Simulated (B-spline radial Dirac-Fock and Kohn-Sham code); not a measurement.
Magnetic form factor of the 5d shell of Lr²⁹⁺

System: the Lr²⁹⁺ ion in the configuration 1s2 2s2 2p6 3s2 3p6 3d10 4s2 4p6 4d10 4f14 5s2 5p6 5d6.

Input file task.json (cfg lists n, l and occupation; rrms is the nuclear radius in fm):

```json
{"items": [{
  "Z": 103,
  "q": 29,
  "cfg": [[1, 0, 2], [2, 0, 2], [2, 1, 6], [3, 0, 2], [3, 1, 6], [3, 2, 10], [4, 0, 2], [4, 1, 6], [4, 2, 10], [4, 3, 14], [5, 0, 2], [5, 1, 6], [5, 2, 6]],
  "A": 266,
  "rrms": 5.9465,
  "do": ["scatter"],
  "s": [0.0, 0.05, 0.1, 0.15, 0.2, 0.25, 0.3, 0.35, 0.4, 0.45, 0.5, 0.6, 0.7, 0.8, 0.9, 1.0, 1.1, 1.2, 1.4, 1.6, 1.8, 2.0, 2.5, 3.0, 3.5, 4.0, 5.0, 6.0],
  "pz": [0, 0.1, 0.14, 0.21, 0.3, 0.43, 0.62, 0.89, 1.3, 1.9, 2.7, 3.8, 5.5, 8.0, 12.0, 17.0, 24.0, 34.0, 50.0, 71.0, 100.0],
  "hv_scatter": [1000, 8047.8, 10000, 17479.3, 20000, 30000, 50000, 200000]
}]}
```

Command: `python xray_run.py task.json out`

Method: configuration-average Dirac-Fock orbitals. Computed with an atomic code on a B-spline grid. ⟨j_K⟩ is the integral of the 5d radial density with the spherical Bessel function j_K(4πsr), s = sin θ/λ.

| s (Å⁻¹) | ⟨j0⟩ | ⟨j2⟩ | ⟨j4⟩ |
| --- | --- | --- | --- |
| 0 | 1.0000 | 0.0000 | 0.0000 |
| 0.05 | 0.9920 | 0.0032 | 0.0000 |
| 0.1 | 0.9684 | 0.0126 | 0.0001 |
| 0.15 | 0.9300 | 0.0276 | 0.0003 |
| 0.2 | 0.8784 | 0.0475 | 0.0008 |
| 0.25 | 0.8156 | 0.0711 | 0.0019 |
| 0.3 | 0.7439 | 0.0971 | 0.0038 |
| 0.35 | 0.6657 | 0.1242 | 0.0068 |
| 0.4 | 0.5839 | 0.1510 | 0.0109 |
| 0.45 | 0.5010 | 0.1762 | 0.0164 |
| 0.5 | 0.4194 | 0.1985 | 0.0232 |
| 0.6 | 0.2689 | 0.2310 | 0.0408 |
| 0.7 | 0.1453 | 0.2440 | 0.0622 |
| 0.8 | 0.0554 | 0.2369 | 0.0850 |
| 0.9 | -0.0004 | 0.2128 | 0.1062 |
| 1 | -0.0264 | 0.1769 | 0.1228 |
| 1.1 | -0.0298 | 0.1354 | 0.1330 |
| 1.2 | -0.0184 | 0.0941 | 0.1356 |
| 1.4 | 0.0200 | 0.0281 | 0.1197 |
| 1.6 | 0.0496 | -0.0051 | 0.0859 |

Radial moments of the shell: ⟨r²⟩ = 0.4349, ⟨r⁴⟩ = 0.2629, ⟨r⁶⟩ = 0.2022 in powers of bohr.
